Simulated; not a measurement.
The numbers below are computed, except where a source is named.
Coulomb parameter of the 3d shell of the zinc ion Zn+ in the model configuration [Ar] 3d8.5 4s1 4p1.5, as a second difference U = [E(n + 1) + E(n - 1) - 2 E(n)] / (1)^2 with all orbitals relaxed. "Bare": the charge of the atom changes with n. "Screened": the 4p shell takes up the change at fixed total charge, which measures U(3d,3d) + U(4p,4p) - 2 U(3d,4p). Code: a radial shooting solver on a logarithmic mesh with Libxc functionals. Model: scalar-relativistic Kohn-Sham, BLYP, spin-unpolarised, spherical densities, finite nucleus; Fermi nuclear charge, rms radius 3.9283 fm. Estimate both.

Answer. U(bare) = 18.247 eV, U(screened by 4p) = 7.179 eV, against the Slater integral F0(3d,3d) = 30.981 eV with frozen orbitals.

Run times: 5 timed runs behind this took 0.12 to 0.15 s of wall time each (median 0.13 s), on one thread (processor not recorded).
